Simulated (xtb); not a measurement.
xtb was given this input:
```
$ xtb mol.xyz --gfn 2 --chrg 1 --opt vtight --json

# file mol.xyz
5

Cl     2.47744802    -0.04225782     0.00679295
B      0.94544598    -0.33388996    -0.08669876
B     -0.69301166    -0.18724953    -0.00643792
Cl    -0.69545717     1.55365961     0.16186784
Cl    -2.10553172    -1.07677159    -0.02705143
```

**Question.** Estimate the HOMO-LUMO gap that xtb 6.7.1 with GFN2-xTB returns for this input.

**Answer.** 2.04 eV

**Question.** Predict the total energy at the end of the optimisation from GFN2-xTB.

**Answer.** -15.6983 Eh
